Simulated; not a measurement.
Reactions of BBrGeH$_{4}$, SMILES `[BH2][GeH2][Br]`.

Program: an electronic-structure code. Geometries: PBE0-D4/def2-TZVP. ΔE: electronic, gas phase. CCSD(T)/CBS adds triple-zeta CCSD(T) − MP2 to the extrapolated MP2 energy (def2 sets, frozen cores). This one scheme is used for every species. Double bonds are as drawn, so ΔE can hold a change between cis and trans. For Br, Ge outer-core shells are correlated without core-valence functions, which leaves a few kJ/mol of doubt a bond. Scalar relativity is left out up to krypton. Each species was taken in one conformer, which may not be the lowest. Close contacts that the SMILES don't draw, and that count in the energies: O···B 1.66 Å in `BC(=O)N=C`.

**Question.** Order these by ΔE at CCSD(T)/CBS, lowest first. (Best estimate.)
A. `[BH2][GeH2][Br]` + `C/C=C\F` → `B/C(C)=C/F` + `[GeH3][Br]`
B. `[BH2][GeH2][Br]` + `OBC(F)Cl` → `BC(Cl)BO` + `[F][GeH2][Br]`
C. `[BH2][GeH2][Br]` + HCl → `[Cl][GeH2][Br]` + BH₃
D. `[BH2][GeH2][Br]` + `C=NC=O` → `BC(=O)N=C` + `[GeH3][Br]`
E. `[BH2][GeH2][Br]` + HBr → `[Br][GeH2][Br]` + BH₃
F. `[BH2][GeH2][Br]` + `O[SiH2]F` → `[BH2][GeH2][O][SiH2]F` + HBr
G. `[BH2][GeH2][Br]` + `C[SiH3]` → `[BH2][GeH2][CH2][SiH3]` + HBr
H. `[BH2][GeH2][Br]` + `[SiH3]S` → `BS[SiH3]` + `[GeH3][Br]`

**Answer.** B (-174.4 kJ/mol), H (-99.8 kJ/mol), E (-79.4 kJ/mol), C (-70.4 kJ/mol), A (-44.9 kJ/mol), D (-3.5 kJ/mol), F (+47.4 kJ/mol), G (+91.0 kJ/mol).

Largest T1 diagnostic: 0.018, for `BC(=O)N=C`.

Wall times of runs on species here (2 to 13 atoms): PBE0-D4/def2-TZVP relaxation (20 runs), 0.65 to 59 s each; PBE0-D4/def2-TZVP vibrational analysis (16 runs), 1.5 s to 2.3 min each. They ran on 2 to 4 threads of various AMD EPYC, Arm Neoverse and Intel Xeon processors (where recorded). Some hosts were shared with other jobs. The program was a development build.
